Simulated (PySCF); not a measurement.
F4Se, charge +2, triplet, at a GFN2-xTB geometry of the parent state (a state made from the parent by changing its charge; the spin is typed, not shown lowest); M062X/STO-3G (PySCF).

The PySCF input:
```python
from pyscf import gto, scf, dft

mol = gto.M(
    atom='''
Se    0.001759    0.000731    0.275805
F     0.733330    1.013486   -0.796471
F     1.483986   -1.077010    0.261507
F    -0.743397   -1.017666   -0.781672
F    -1.480565    1.078430    0.274707
''',
    basis='sto-3g',
    charge=2,
    spin=2,
    verbose=3,
)

mf = dft.ROKS(mol)
mf.xc = 'm062x'
mf.kernel()
mf.analyze()
```

It wrote (shortened):

```
converged SCF energy = -2767.25462573768
**** MO energy ****
                Roothaan           | alpha              | beta
MO #1   energy= -452.156033378137  | -452.156478762232  | -452.155587994043  occ= 2
MO #2   energy= -57.9375176124294  | -57.9379857977744  | -57.9370494270846  occ= 2
MO #3   energy= -53.1664546952645  | -53.1666688669185  | -53.1662405236107  occ= 2
MO #4   energy= -53.1659800832115  | -53.1661603612682  | -53.1657998051549  occ= 2
MO #5   energy= -53.1652629915819  | -53.1658916042078  | -53.164634378956   occ= 2
MO #6   energy= -25.7478008124173  | -25.7512619897094  | -25.7443396351253  occ= 2
MO #7   energy= -25.7475862976286  | -25.751044828025   | -25.7441277672323  occ= 2
MO #8   energy= -25.6383809880482  | -25.6387852516867  | -25.6379767244098  occ= 2
MO #9   energy= -25.6381218965972  | -25.6385252128449  | -25.6377185803498  occ= 2
MO #10  energy= -8.41333550599033  | -8.41413230754136  | -8.41253870443903  occ= 2
MO #11  energy= -6.42588715727864  | -6.42605072098667  | -6.42572359357065  occ= 2
MO #12  energy= -6.42367701343324  | -6.42395578102676  | -6.42339824583972  occ= 2
MO #13  energy= -6.41883961601447  | -6.42017982939391  | -6.4174994026323   occ= 2
MO #14  energy= -2.31572006522654  | -2.31618428412643  | -2.31525584633998  occ= 2
MO #15  energy= -2.31280431049381  | -2.31334365625329  | -2.31226496473434  occ= 2
MO #16  energy= -2.31005985002184  | -2.31019356412784  | -2.30992613591957  occ= 2
MO #17  energy= -2.30664096357014  | -2.307046436373    | -2.30623549076729  occ= 2
MO #18  energy= -2.30466683884053  | -2.30529806429488  | -2.30403561338422  occ= 2
MO #19  energy= -1.95675927736487  | -1.96875133725934  | -1.94476721767466  occ= 2
MO #20  energy= -1.89789974891349  | -1.93676154890738  | -1.85903794892069  occ= 2
MO #21  energy= -1.88079678496955  | -1.88377623554929  | -1.8778173343898   occ= 2
MO #22  energy= -1.86894174521934  | -1.89828745474139  | -1.83959603584619  occ= 2
MO #23  energy= -1.316919682489    | -1.33324702798633  | -1.3005923417161   occ= 2
MO #24  energy= -1.1716463551985   | -1.20205104134496  | -1.1412416690765   occ= 2
MO #25  energy= -1.1110058969167   | -1.12532579862836  | -1.0966859952218   occ= 2
MO #26  energy= -1.10625949331849  | -1.12180750525012  | -1.09071148628691  occ= 2
MO #27  energy= -1.00736432040067  | -1.03960447208876  | -0.975124168303634 occ= 2
MO #28  energy= -1.00049555405334  | -1.01590811009677  | -0.985082991838056 occ= 2
MO #29  energy= -0.97216598807858  | -0.97896043922816  | -0.96537151664943  occ= 2
MO #30  energy= -0.962291634233579 | -0.976659281331557 | -0.94792398925057  occ= 2
MO #31  energy= -0.961351985977834 | -0.980293628560526 | -0.942410375360615 occ= 2
MO #32  energy= -0.956974143531323 | -1.0041228222925   | -0.909825464989842 occ= 2
MO #33  energy= -0.951584054943757 | -1.00879337754492  | -0.894374732214751 occ= 2
MO #34  energy= -0.915173984826244 | -1.0634021319415   | -0.766945852951062 occ= 1
MO #35  energy= -0.805579354244944 | -0.918668224212366 | -0.692490451805108 occ= 1
MO #36  energy= -0.462749410902159 | -0.4749988419512   | -0.450499979864366 occ= 0
MO #37  energy= -0.445672175628509 | -0.47919257203791  | -0.412151779243126 occ= 0
MO #38  energy= -0.390324545570505 | -0.394780054830795 | -0.385869036163338 occ= 0
 ** Mulliken atomic charges  **
charge of    0Se =      1.40616
charge of    1F =      0.03921
charge of    2F =      0.25773
charge of    3F =      0.03922
charge of    4F =      0.25768

WARN: System has nonzero charge 2; the dipole moment is origin-dependent.
Location of origin: [0. 0. 0.]

Dipole moment(X, Y, Z, Debye):  0.00874,  0.00323,  1.31749
```
